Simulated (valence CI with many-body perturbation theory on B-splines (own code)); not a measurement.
**Rf89+: electric-dipole lines**

Computed by valence CI with perturbative core correlation (CI+MBPT): five valence electrons over a frozen Dirac-Fock core [Ne], radial functions for each j: 9 s, 9 p, 8 d, 6 f, 3 g, 1 h, with the one-electron correlation potential Σ1, the two-electron term Σ2, the three-electron term Σ3, Breit, model QED; selected CI, second order for the rest (own B-spline code, finite nucleus).

The last digits are not significant, and no measured levels were compared; by estimate large intervals hold to a few tenths of a per cent, small ones and those within an open d or f shell to about a per cent. Among the levels kept, up to 620 cm⁻¹ of a level comes from second order outside the variational space, and about a tenth of that is noise between levels of different J, which matters for small intervals.

Lines 201 to 225 of 225 in falling wavelength, among levels below 3204.1 eV, chosen from the strongest by gf and those to the six lowest levels. Wavelengths and rates use the calculated energies. Electric multipoles are in the length gauge, E1 and E2 with the static RPA response of the core. Weak lines are less certain than strong ones. Lines between different terms over intervals too small for the method are left out, as are lines whose strength nearly cancels. The highest levels of a list are the least certain.

Levels are named by their leading jj configuration (3d3/2^4 stands for four electrons in 3d with j = 3/2), which in mixed levels can hold well under half, so a name can repeat and another be missing. Letters in brackets count levels of one name in rising energy.

```tsv
λ vac (nm)	Upper	Lower	A (s⁻¹)	S (a.u.) with core polarisation	S without
0.5189	(3s^2 3p1/2 3d3/2 3d5/2) J=5/2 [c]	(3s^2 3p1/2^2 3d5/2) J=5/2	1.37e+14	5.68e-02	5.75e-02
0.5186	(3s^2 3p1/2 3d3/2 3d5/2) J=7/2 [b]	(3s^2 3p1/2^2 3d5/2) J=5/2	1.18e+14	6.52e-02	6.59e-02
0.5180	(3s^2 3p1/2 3p3/2 3d3/2) J=1/2 [c]	(3s^2 3p1/2^2 3p3/2) J=3/2	1.17e+14	1.60e-02	1.62e-02
0.5168	(3s^2 3p1/2 3d3/2^2) J=1/2	(3s^2 3p1/2^2 3d3/2) J=3/2	1.12e+14	1.53e-02	1.55e-02
0.5163	(3s^2 3p1/2 3p3/2 3d3/2) J=3/2 [c]	(3s^2 3p1/2^2 3p3/2) J=3/2	1.76e+14	4.78e-02	4.83e-02
0.5160	(3s^2 3p1/2 3d3/2 3d5/2) J=3/2 [b]	(3s^2 3p1/2^2 3d5/2) J=5/2	1.37e+14	3.71e-02	3.75e-02
0.5148	(3s^2 3p1/2 3d3/2^2) J=3/2	(3s^2 3p1/2^2 3d3/2) J=3/2	1.72e+14	4.64e-02	4.69e-02
0.4647	(3s 3p1/2^2 3p3/2 3d5/2) J=5/2	(3s^2 3p1/2^2 3d3/2) J=3/2	1.71e+08	5.07e-08	5.10e-08
0.4617	(3s 3p1/2^2 3p3/2 3d5/2) J=3/2 [a]	(3s^2 3p1/2^2 3d3/2) J=3/2	3.96e+11	7.70e-05	7.78e-05
0.4574	(3s^2 3p1/2 3p3/2 3d5/2) J=3/2 [a]	(3s^2 3p1/2^2 3p3/2) J=3/2	2.14e+11	4.05e-05	4.09e-05
0.4574	(3s^2 3p1/2 3d3/2 3d5/2) J=5/2 [a]	(3s^2 3p1/2^2 3d3/2) J=3/2	1.90e+06	5.37e-10	5.29e-10
0.4565	(3s^2 3p1/2 3p3/2 3d5/2) J=5/2 [a]	(3s^2 3p1/2^2 3p3/2) J=3/2	4.13e+10	1.16e-05	1.18e-05
0.4559	(3s 3p1/2^2 3p3/2 3d5/2) J=1/2	(3s^2 3p1/2^2 3d3/2) J=3/2	5.31e+10	4.97e-06	5.01e-06
0.4554	(3s 3p1/2^2 3p3/2 3d5/2) J=3/2 [b]	(3s^2 3p1/2^2 3d3/2) J=3/2	3.22e+10	6.00e-06	6.06e-06
0.4550	(3s^2 3p1/2 3d3/2 3d5/2) J=5/2 [b]	(3s^2 3p1/2^2 3d3/2) J=3/2	3.28e+09	9.15e-07	9.29e-07
0.4545	(3s^2 3p1/2 3d3/2 3d5/2) J=3/2 [a]	(3s^2 3p1/2^2 3d3/2) J=3/2	1.19e+11	2.20e-05	2.22e-05
0.4535	(3s^2 3p1/2 3d3/2 3d5/2) J=1/2	(3s^2 3p1/2^2 3d3/2) J=3/2	7.34e+09	6.75e-07	6.81e-07
0.4527	(3s^2 3p1/2 3p3/2 3d5/2) J=5/2 [b]	(3s^2 3p1/2^2 3p3/2) J=3/2	1.41e+10	3.89e-06	3.92e-06
0.4493	(3s^2 3p1/2 3p3/2 3d5/2) J=3/2 [b]	(3s^2 3p1/2^2 3p3/2) J=3/2	1.51e+11	2.71e-05	2.74e-05
0.4487	(3s^2 3p1/2 3p3/2 3d5/2) J=1/2	(3s^2 3p1/2^2 3p3/2) J=3/2	3.67e+11	3.27e-05	3.30e-05
0.4428	(3s^2 3p1/2 3d3/2 3d5/2) J=5/2 [c]	(3s^2 3p1/2^2 3d3/2) J=3/2	8.09e+09	2.08e-06	2.10e-06
0.4407	(3s^2 3p1/2 3d3/2 3d5/2) J=3/2 [b]	(3s^2 3p1/2^2 3d3/2) J=3/2	5.06e+10	8.55e-06	8.65e-06
0.4158	(3s 3p1/2^2 3d3/2^2) J=3/2	(3s^2 3p1/2^2 3p3/2) J=3/2	3.16e+05	4.48e-11	6.30e-11
0.4135	(3s 3p1/2^2 3d3/2^2) J=5/2	(3s^2 3p1/2^2 3p3/2) J=3/2	5.78e+10	1.21e-05	1.22e-05
0.4088	(3s 3p1/2^2 3d3/2^2) J=1/2	(3s^2 3p1/2^2 3p3/2) J=3/2	1.12e+08	7.54e-09	8.19e-09
```

The run behind this took 2.8 min (wall time) on one thread of AMD EPYC 9R14 (Zen 4). The host was shared, so the time is rough.
